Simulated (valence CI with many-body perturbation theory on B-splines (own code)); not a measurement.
## Energy levels of Es LXXXV

Calculated by configuration interaction combined with many-body perturbation theory (CI+MBPT): five valence electrons over a frozen Dirac-Fock core [Ne], radial functions for each j: 9 s, 9 p, 8 d, 6 f, 3 g, 1 h, with the one-electron correlation potential Σ1 (screened to all orders), the two-electron term Σ2, the three-electron term Σ3, Breit, model QED; selected single and double excitations, second order for the rest (own B-spline code, finite nucleus).

The last digits are not significant, and no measured levels were compared; by estimate large intervals hold to a few tenths of a per cent, small ones and those within an open d or f shell to about a per cent. Among the levels kept, up to 620 cm⁻¹ of a level comes from second order outside the variational space, and about a tenth of that is noise between levels of different J, which matters for small intervals.

Levels 1 to 45 of 53, with energies above the lowest level, (3s^2 3p1/2^2 3p3/2) J=3/2. "Leading %" is the weight of the configuration and term that name the level; weights of strongly mixed levels are sums over their largest components and can fall short. In the jj column 3d3/2^4 stands for four electrons in 3d with j = 3/2. Lifetimes count E1, E2, E3, M1 and M2 decay at the calculated energies, and are blank where another channel may lead or the interval is too uncertain; long ones can be off by a factor of two.

```
No.  Configuration  Term    J  E (eV)  Leading %     Second component  Lifetime                      Leading jj
  1        3s2 3p3   2P°  3/2     0.0         49     28 % 3s2 3p3 2D°                3s^2 3p1/2^2 3p3/2 (100 %)
  2     3s2 3p2 3d    2D  3/2   335.7         43   32 % 3s2 3p2 3d 4F   38.4 ps      3s^2 3p1/2^2 3d3/2 (100 %)
  3     3s2 3p2 3d    2D  5/2   666.8         37   18 % 3s2 3p2 3d 4D    733 fs      3s^2 3p1/2^2 3d5/2 (100 %)
  4        3s2 3p3   4S°  3/2  1493.7         55     44 % 3s2 3p3 2D°   33.9 ps      3s^2 3p1/2 3p3/2^2 (100 %)
  5        3s2 3p3   2D°  5/2  1508.9        100                        51.8 ps      3s^2 3p1/2 3p3/2^2 (100 %)
  6        3s2 3p3   2P°  1/2  1532.1         99                        55.9 ps       3s^2 3p1/2 3p3/2^2 (99 %)
  7         3s 3p4    4P  5/2  1779.6         63       29 % 3s 3p4 2D    225 fs       3s 3p1/2^2 3p3/2^2 (92 %)
  8         3s 3p4    2P  3/2  1810.4         22   21 % 3s2 3p2 3d 4F    209 fs   3s^2 3p1/2 3p3/2 3d3/2 (58 %)
  9         3s 3p4    2S  1/2  1821.5         41   18 % 3s2 3p2 3d 4D    169 fs       3s 3p1/2^2 3p3/2^2 (62 %)
 10     3s2 3p2 3d    4F  5/2  1823.1         47   42 % 3s2 3p2 3d 2F   31.2 ps   3s^2 3p1/2 3p3/2 3d3/2 (98 %)
 11     3s2 3p2 3d    4D  1/2  1830.4         62   12 % 3s2 3p2 3d 2P   1.73 ps   3s^2 3p1/2 3p3/2 3d3/2 (84 %)
 12     3s2 3p2 3d    4D  3/2  1833.1         24   21 % 3s2 3p2 3d 2D    200 fs   3s^2 3p1/2 3p3/2 3d3/2 (78 %)
 13     3s2 3p2 3d    2G  7/2  1839.5         57   25 % 3s2 3p2 3d 2F    144 ps  3s^2 3p1/2 3p3/2 3d3/2 (100 %)
 14     3s2 3p2 3d    2D  5/2  1887.7         37   25 % 3s2 3p2 3d 2F   22.5 fs   3s^2 3p1/2 3p3/2 3d3/2 (95 %)
 15     3s2 3p2 3d    2P  1/2  1909.0         32   26 % 3s2 3p2 3d 4P   15.0 fs   3s^2 3p1/2 3p3/2 3d3/2 (79 %)
 16     3s2 3p2 3d    2D  3/2  1915.4         23       20 % 3s 3p4 2P   9.98 fs   3s^2 3p1/2 3p3/2 3d3/2 (64 %)
 17      3s 3p3 3d   4D°  5/2  2110.6         28   16 % 3s 3p3 3d 6D°   4.92 ps   3s 3p1/2^2 3p3/2 3d3/2 (97 %)
 18      3s 3p3 3d   4D°  3/2  2112.9         29   18 % 3s 3p3 3d 6D°   1.05 ps   3s 3p1/2^2 3p3/2 3d3/2 (97 %)
 19      3s 3p3 3d   4P°  1/2  2117.7         47   24 % 3s 3p3 3d 6D°   4.69 ps   3s 3p1/2^2 3p3/2 3d3/2 (99 %)
 20      3s 3p3 3d   2F°  7/2  2127.2         27   22 % 3s 3p3 3d 4F°   5.32 ps   3s 3p1/2^2 3p3/2 3d3/2 (99 %)
 21     3s2 3p2 3d    4D  7/2  2134.1         48   36 % 3s2 3p2 3d 4F   46.1 ps  3s^2 3p1/2 3p3/2 3d5/2 (100 %)
 22      3s 3p3 3d   2D°  3/2  2149.1         20   11 % 3s 3p3 3d 4D°    171 fs   3s 3p1/2^2 3p3/2 3d3/2 (80 %)
 23     3s2 3p2 3d    2G  9/2  2151.3         65   34 % 3s2 3p2 3d 4F    716 ps  3s^2 3p1/2 3p3/2 3d5/2 (100 %)
 24     3s2 3p 3d2   4G°  5/2  2153.6         29  12 % 3s2 3p 3d2 2F°    242 fs       3s^2 3p1/2 3d3/2^2 (58 %)
 25     3s2 3p2 3d    2P  3/2  2154.4         48   22 % 3s2 3p2 3d 4P    857 fs   3s^2 3p1/2 3p3/2 3d5/2 (99 %)
 26     3s2 3p2 3d    2F  5/2  2159.4         41   24 % 3s2 3p2 3d 2D   1.02 ps  3s^2 3p1/2 3p3/2 3d5/2 (100 %)
 27      3s 3p3 3d   4D°  1/2  2168.6         37   25 % 3s 3p3 3d 2P°   69.8 fs   3s 3p1/2^2 3p3/2 3d3/2 (79 %)
 28     3s2 3p2 3d    4P  5/2  2181.7         41   39 % 3s2 3p2 3d 2D    347 fs   3s^2 3p1/2 3p3/2 3d5/2 (98 %)
 29     3s2 3p2 3d    2F  7/2  2187.5         69   17 % 3s2 3p2 3d 4F    424 fs   3s^2 3p1/2 3p3/2 3d5/2 (99 %)
 30     3s2 3p 3d2   4G°  5/2  2192.2         20   18 % 3s 3p3 3d 2F°   20.4 fs   3s 3p1/2^2 3p3/2 3d3/2 (60 %)
 31     3s2 3p2 3d    2D  3/2  2200.6         59   24 % 3s2 3p2 3d 2P    592 fs  3s^2 3p1/2 3p3/2 3d5/2 (100 %)
 32     3s2 3p2 3d    2P  1/2  2204.3         54   38 % 3s2 3p2 3d 2S    455 fs   3s^2 3p1/2 3p3/2 3d5/2 (99 %)
 33     3s2 3p 3d2   2P°  1/2  2250.0         39  29 % 3s2 3p 3d2 4D°   15.7 fs       3s^2 3p1/2 3d3/2^2 (79 %)
 34     3s2 3p 3d2   2D°  3/2  2258.4         33  25 % 3s2 3p 3d2 4F°   10.1 fs       3s^2 3p1/2 3d3/2^2 (78 %)
 35      3s 3p3 3d   4F°  9/2  2419.3         51   24 % 3s 3p3 3d 6D°   11.0 ps   3s 3p1/2^2 3p3/2 3d5/2 (99 %)
 36      3s 3p3 3d   2D°  5/2  2445.7         29   22 % 3s 3p3 3d 4D°    245 fs   3s 3p1/2^2 3p3/2 3d5/2 (97 %)
 37      3s 3p3 3d   4D°  7/2  2455.4         33   19 % 3s 3p3 3d 2F°    477 fs   3s 3p1/2^2 3p3/2 3d5/2 (95 %)
 38     3s 3p2 3d2    4F  3/2  2457.5         44   23 % 3s 3p2 3d2 6G   5.87 ps       3s 3p1/2^2 3d3/2^2 (99 %)
 39      3s 3p3 3d   2D°  3/2  2461.9         35   16 % 3s 3p3 3d 4D°    288 fs   3s 3p1/2^2 3p3/2 3d5/2 (93 %)
 40     3s 3p2 3d2    4F  5/2  2472.7         22   11 % 3s 3p2 3d2 2F   4.88 ps       3s 3p1/2^2 3d3/2^2 (99 %)
 41      3s 3p3 3d   2F°  7/2  2474.4         24   16 % 3s 3p3 3d 4D°   81.6 fs   3s 3p1/2^2 3p3/2 3d5/2 (78 %)
 42     3s2 3p 3d2   4F°  5/2  2489.5         23  14 % 3s2 3p 3d2 4D°    334 fs   3s^2 3p1/2 3d3/2 3d5/2 (61 %)
 43     3s2 3p 3d2   4G°  7/2  2492.7         47  15 % 3s2 3p 3d2 2G°    377 fs   3s^2 3p1/2 3d3/2 3d5/2 (93 %)
 44      3s 3p3 3d   2P°  1/2  2494.1         42   27 % 3s 3p3 3d 4D°    579 fs   3s 3p1/2^2 3p3/2 3d5/2 (90 %)
 45      3s 3p3 3d   2P°  3/2  2498.0         25   10 % 3s 3p3 3d 4P°    117 fs   3s 3p1/2^2 3p3/2 3d5/2 (77 %)
```

The ionisation energy to 3s2 3p2 3P_0 of the next ion comes out as 12109 eV (NIST: 12110 ± 200 eV (theoretical)). All 53 levels together are meant to be complete up to 2602.1 eV.

Time and hardware: the calculation behind this needed 2.6 min of wall time on one thread of Arm Neoverse V2. The host was shared, so the time is rough.
